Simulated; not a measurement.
Neutral astatine, configuration [Hg] 6p5.

Calculated with a radial shooting solver on a logarithmic mesh with Libxc functionals: Dirac Kohn-Sham, LDA (Slater exchange, Perdew-Wang correlation), spin-unpolarised, spherical densities, finite nucleus; open shells fill j = l - 1/2 first; Fermi nuclear charge, rms radius 5.5391 fm.

Energy parts (hartree):
total: -22907.5473
kinetic: 26998.3759
electron-nucleus: -58261.3648
Hartree: 8758.9114
exchange-correlation: -403.4698

Orbitals (lengths in bohr, moments of r in powers of bohr; <r^-3> diverges for s and p1/2; r(max) is where P^2 peaks):
| orbital | occ. | eigenvalue (hartree) | <r^-3> | r(max) | <r^4> | <r> |
|---|---|---|---|---|---|---|
| 1s1/2 | 2 | -3513.148 | - | 0.009309 | 2.964e-07 | 0.01530 |
| 2s1/2 | 2 | -636.3994 | - | 0.05460 | 0.00004178 | 0.06363 |
| 2p1/2 | 2 | -612.5325 | - | 0.03965 | 0.00002437 | 0.05198 |
| 2p3/2 | 4 | -517.0957 | 26550 | 0.04772 | 0.00004104 | 0.06127 |
| 3s1/2 | 2 | -155.2275 | - | 0.1537 | 0.001500 | 0.1654 |
| 3p1/2 | 2 | -144.3083 | - | 0.1428 | 0.001289 | 0.1560 |
| 3p3/2 | 4 | -122.7989 | 6362 | 0.1591 | 0.001889 | 0.1729 |
| 3d3/2 | 4 | -104.8221 | 1123 | 0.1230 | 0.001223 | 0.1498 |
| 3d5/2 | 6 | -100.2946 | 901.2 | 0.1274 | 0.001369 | 0.1549 |
| 4s1/2 | 2 | -36.51011 | - | 0.3442 | 0.03209 | 0.3634 |
| 4p1/2 | 2 | -31.70495 | - | 0.3409 | 0.03339 | 0.3634 |
| 4p3/2 | 4 | -26.32387 | 1600 | 0.3735 | 0.04794 | 0.3986 |
| 4d3/2 | 4 | -18.48386 | 259.2 | 0.3632 | 0.05351 | 0.4002 |
| 4d5/2 | 6 | -17.48005 | 202.9 | 0.3730 | 0.05943 | 0.4113 |
| 4f5/2 | 6 | -7.25149 | 46.55 | 0.3249 | 0.07892 | 0.4150 |
| 4f7/2 | 8 | -7.01266 | 43.96 | 0.3294 | 0.08337 | 0.4209 |
| 5s1/2 | 2 | -6.81583 | - | 0.7366 | 0.6927 | 0.7890 |
| 5p1/2 | 2 | -5.09054 | - | 0.7666 | 0.8956 | 0.8340 |
| 5p3/2 | 4 | -3.98544 | 324.9 | 0.8417 | 1.337 | 0.9206 |
| 5d3/2 | 4 | -1.52810 | 38.22 | 0.9503 | 3.171 | 1.104 |
| 5d5/2 | 6 | -1.38349 | 29.24 | 0.9788 | 3.659 | 1.141 |
| 6s1/2 | 2 | -0.70965 | - | 1.714 | 28.41 | 1.956 |
| 6p1/2 | 2 | -0.32850 | - | 1.976 | 69.05 | 2.375 |
| 6p3/2 | 3 | -0.21845 | 29.92 | 2.260 | 131.4 | 2.764 |

The highest occupied level is 6p3/2 at -5.944 eV. Summed over all electrons, <r^2> = 76.09 bohr^2, which gives a Langevin (diamagnetic) susceptibility term of -60.3 x 10^-6 cm^3/mol.

Run time: the run behind this took 0.16 s of wall time on one thread (processor not recorded).
